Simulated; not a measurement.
Results at the PBE0-D4/def2-TZVP geometry: LUMO energy (PBE/def2-TZVPP) -1.67 eV; HOMO–LUMO gap (PBE0/def2-TZVPP) 7.22 eV; HOMO energy (B3LYP/def2-TZVPP) -7.59 eV.

Each molecule was computed in one conformer, which needn't be the lowest.

Question: Which molecule gave them?
A. `Cl[Si](Cl)(Cl)I`
B. `C[Si]([SiH3])(Cl)Cl`
C. `C=C[Si](N)(F)O[SiH3]`
D. `F[SiH](F)Cl`

Answer: C. The others give `Cl[Si](Cl)(Cl)I`: -2.33, 6.79, -7.97; `C[Si]([SiH3])(Cl)Cl`: -1.10, 7.82, -7.86; `F[SiH](F)Cl`: -0.32, 10.60, -9.73.

B3LYP here is the variant with VWN-RPA as its local correlation; programs differ in this.

Wall-clock times of runs on species here: PBE0-D4/def2-TZVP vibrational analysis (3 runs), 22 s to 3.2 min each. They ran on 2 to 4 threads of AMD EPYC 9R45 (where recorded). Some shared hosts; development build.
